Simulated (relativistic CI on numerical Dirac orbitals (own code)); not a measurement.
Slater and spin-orbit integrals, Sg71+

Computed by Dirac-Coulomb-Breit CI, orbitals from a KLI potential per configuration, model QED (radiative potential, 1s self-energy scaled to tabulated hydrogen-like ionisation energies), unscaled Slater integrals (own radial code, finite nucleus).

Slater integrals F^k, G^k are unscaled and averaged over j, outside the closed core [Ar] 3d10; ζ comes from projecting the Hamiltonian with its Breit term on Σ l·s of the shell.

- 4s2 4p5: ζ(4p) = 3.6375e+06 cm⁻¹; <r>(4p) = 0.2461, <r^2>(4p) = 0.06912 (bohr units).
- 4s2 4p4 4d: F^2(4p,4p) = 402490, ζ(4p) = 3.6404e+06, F^2(4p,4d) = 398710, G^1(4p,4d) = 485560, G^3(4p,4d) = 311870, ζ(4d) = 408380 cm⁻¹; <r>(4p) = 0.2461, <r^2>(4p) = 0.06912, <r>(4d) = 0.2465, <r^2>(4d) = 0.06972 (bohr units).
- 4s2 4p4 4f: F^2(4p,4p) = 402340, ζ(4p) = 3.6342e+06, F^2(4p,4f) = 411470, G^2(4p,4f) = 303200, G^4(4p,4f) = 228130, ζ(4f) = 91385 cm⁻¹; <r>(4p) = 0.2462, <r^2>(4p) = 0.06918, <r>(4f) = 0.2238, <r^2>(4f) = 0.05625 (bohr units).

Averages of the first 10 configurations, taken without configuration mixing, which lowers the lowest level and can move excited configurations by several eV; other configurations of the list can lie among them:

```
Configuration  Parity  States  Average energy above the lowest level (eV)
      4s2 4p5     odd       6                                       226.7
   4s2 4p4 4d    even     150                                       810.5
       4s 4p6    even       2                                       898.3
   4s2 4p4 4f     odd     210                                      1201.0
    4s 4p5 4d     odd     120                                      1474.3
    4s 4p5 4f    even     168                                      1864.9
4s2 4p3 4d 4f    even    2800                                      1786.2
   4s 4p4 4d2    even    1350                                      2055.6
       4p6 4d    even      10                                      2156.3
       4p6 4f     odd      14                                      2547.1
```

The run behind this needed 1.6 s of wall time on one thread of Arm Neoverse V1. The host was shared with other jobs, which can slow a run.
